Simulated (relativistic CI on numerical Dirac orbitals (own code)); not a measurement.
# One change at a time: No⁶⁺

Base calculation: Dirac-Coulomb-Breit CI, separate exchange-only KLI orbitals for each configuration, a model potential for QED, unscaled Slater integrals.

CI space (outside the closed core [Xe] 4f14): 5d10.5f10.6s2.6p6, 5d10.5f12.6s2.6p4, 5d10.5f11.6s2.6p5, 5d10.5f9.6s2.6p6.7s, 5d10.5f12.6p6, 5d10.5f12.6s.6p5, 5d10.5f11.6s.6p6, 5d10.5f9.6s2.6p6.8s, 5d10.5f11.6s.6p5.7s, 5d9.5f11.6s2.6p6, 5d10.5f11.6p6.7s. The list is cut by size and lacks configurations that can hold low levels.

Variants: (1) P86 correlation estimate; (2) configuration mixing switched off; (3) only the first 3 configurations. Shifts of the energy above 5d10.5f10.6s2.6p6 5I_8, in cm⁻¹, for the lowest level and the first level of each name with at least 55 % of one term (blank where a level changes its place among those of its configuration and J or its character, or is not in the variant):

```csv
Level,Base,Δ(1),Δ(2),Δ(3)
5d10.5f10.6s2.6p6 5I_8,0.0,0.0,0.0,0.0
5d10.5f10.6s2.6p6 5I_7,16527.4,+1.5,-89.1,-0.2
5d10.5f10.6s2.6p6 5G_6,31927.7,-19.2,+777.1,+9.4
5d10.5f10.6s2.6p6 5F_3,33554.3,-24.7,+1748.6,+9.0
5d10.5f10.6s2.6p6 3L_9,38741.2,-4.6,+230.3,+1.6
5d10.5f10.6s2.6p6 3M_10,45914.4,-4.1,+204.3,+1.6
5d10.5f10.6s2.6p6 5F_2,49882.8,-28.0,+1913.0,+14.2
5d10.5f10.6s2.6p6 3P_0,51376.3,-42.0,+2123.5,+46.7
5d10.5f10.6s2.6p6 3P_1,53682.7,-22.8,+1545.2,+11.2
5d10.5f10.6s2.6p6 5D_1,61430.2,-47.2,+2157.0,+26.1
5d10.5f10.6s2.6p6 3M_9,62489.7,-7.4,+271.4,+2.2
5d10.5f11.6s2.6p5 5K_9,70468.5,-1464.1,+115.2,+422.6
```

At this charge configurations can still be misplaced by up to about 7 % of their energy. Terms inside the open d or f shell come out 10 to 20 % too wide with unscaled integrals. Levels and lines within the n = 5 or 6 shells can be off by up to 10 % or somewhat more, and those that change n by about 2 %, since core polarisation is missing. Levels that differ in their count of f electrons can be misplaced by several ten thousand cm⁻¹, since the correlation energy of f electrons is missing or only estimated; rates across such gaps can be off by orders of magnitude.

Ionisation energy from the two ground configurations alone: base 97.7 eV; P86 correlation estimate 99.42 eV. The NIST ASD value (theoretical) is 97 eV.

LS names give the leading component of a level, which can be under half, so a name can repeat, a term be missing and a line seem to break the LS rules.

Cost: 4 timed runs behind this needed 0.47 to 2.2 s of wall time each, on one thread (processor not recorded).
